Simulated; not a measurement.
Values are calculated unless marked as measured or tabulated.
Ti+, 21 electrons, occupied as [Ar] 3d2 4s1 (the NIST ground configuration). Level of theory: Dirac Kohn-Sham, LDA (Slater exchange, Perdew-Wang correlation), spin-unpolarised, spherical densities, point nucleus; open shells are shared between the two j in proportion to 2j + 1 (a radial shooting solver on a logarithmic mesh with Libxc functionals).

Normalised radial functions P(r) = r R(r) (large component), r in bohr:

```
   r/bohr * 3d3/2, o 4s1/2 (the largest magnitude, 0.781, reaches the edge; | marks zero, & curves that meet)
 0.006688                             *o
 0.008708                             * o
  0.01134                             * o
  0.01488                             *  o
  0.01938                             *  o
  0.02544                             *  o
  0.03312                             *   o
  0.04313                             *  o
  0.05661                             *  o
  0.07372                             |&
  0.09676                             o*
    0.126                          o  | *
   0.1641                        o    |  *
   0.2153                       o     |     *
   0.2804                        o    |        *
   0.3681                            o|             *
   0.4793                             |   o              *
   0.6241                             |        o             *
   0.8191                             |         o                *
    1.067                             |    o                     *
      1.4                        o    |                        *
    1.823              o              |                   *
    2.374        o                    |              *
    3.116        o                    |        *
    4.057             o               |    *
    5.325                     o       | *
    6.934                          o  |*
    9.029                            o*
```

3d3/2: eigenvalue -11.672 eV, 0 radial nodes, <r> = 1.52 bohr, 90 % of the charge inside 2.65 bohr. 4s1/2: eigenvalue -10.593 eV, 3 radial nodes at r = 0.0911, 0.390, 1.24 bohr, <r> = 3.16 bohr, 90 % of the charge inside 4.66 bohr.

Timing: the run behind this needed 0.11 s (wall time) on one thread (processor not recorded).
